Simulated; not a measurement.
Reactions of CH10N2Si2, SMILES `N[SiH2]C(N)[SiH3]`.

Computed with an electronic-structure code on PBE0-D4/def2-TZVP structures; ΔE is electronic, products minus reactants. CCSD(T)/CBS is the MP2 limit (def2-TZVPP, def2-QZVPP) plus CCSD(T) − MP2 in def2-TZVPP, frozen cores. This one scheme is used for every species. Double bonds are as drawn, so ΔE can hold a change between cis and trans. Elements past krypton have def2 core potentials. For I, Sc outer-core shells are correlated without core-valence functions, which leaves a few kJ/mol of doubt a bond. Scalar relativity is left out up to krypton. One conformer a species, not always the lowest.

```
                                                                            reaction  MP2/CBS(def2) (kJ/mol)
`N[SiH2]C(N)[SiH3]` + `[OH][Sc]([OH])[OH]` → `[OH][Sc]([OH])[O][SiH3]` + `NC[SiH2]N`                    -123
                                        `N[SiH2]C(N)[SiH3]` → `NC[SiH2]N` + `[SiH2]`                     249
                     `N[SiH2]C(N)[SiH3]` + `O[SiH3]` → `N[SiH2]O[SiH3]` + `NC[SiH3]`                    -128
                   `N[SiH2]C(N)[SiH3]` + `C/C=C/I` → `[SiH3]/C=C/I` + `CC(N)[SiH2]N`                      -6
                     `N[SiH2]C(N)[SiH3]` + `N=C(F)S` → `N=C(F)S[SiH2]N` + `NC[SiH3]`                     -72
                                            `N[SiH2]C(N)[SiH3]` → `C[SiH](N)[SiH2]N`                    -136
                                             `N[SiH2]C(N)[SiH3]` → `CN[SiH2][SiH2]N`                     -44
                     `N[SiH2]C(N)[SiH3]` + `N=C(N)O` → `N=C(N)O[SiH3]` + `NC[SiH2]N`                     -89
                                           `N[SiH2]C(N)[SiH3]` → `C[Si](N)(N)[SiH3]`                    -160
                         `N[SiH2]C(N)[SiH3]` + `OBCl` → `N[SiH2]B(O)Cl` + `NC[SiH3]`                      32
```

Question: Give the CCSD(T)/CBS values in the same order. (Estimate.)

Answer: The calculation gave: -123, 229, -128, -5, -69, -134, -48, -88, -160, 26 kJ/mol.

Largest T1 diagnostic: 0.016, for `[OH][Sc]([OH])[OH]`.

Wall-clock times of runs on species here (3 to 15 atoms): PBE0-D4/def2-TZVPP single point (20 runs), 0.25 to 12 s each on 2 to 4 threads, plus one NVIDIA H100 GPU for 4 of the runs; PBE0-D4/def2-TZVP relaxation (20 runs), 1.3 s to 2 min each on 2 to 4 threads, plus one NVIDIA H100 GPU for 4 of the runs; CCSD(T)/def2-TZVPP single point (20 runs), 0.35 s to 12 min each on 2 to 4 threads, plus one NVIDIA H100 GPU for 4 of the runs; CCSD(T)/def2-QZVPP single point (2 runs), 2.1 s to 4.8 min each on 2 threads. They ran on various AMD EPYC, Arm Neoverse and Intel Xeon processors (where recorded). Some hosts and some GPUs were shared with other jobs. The program was a development build.
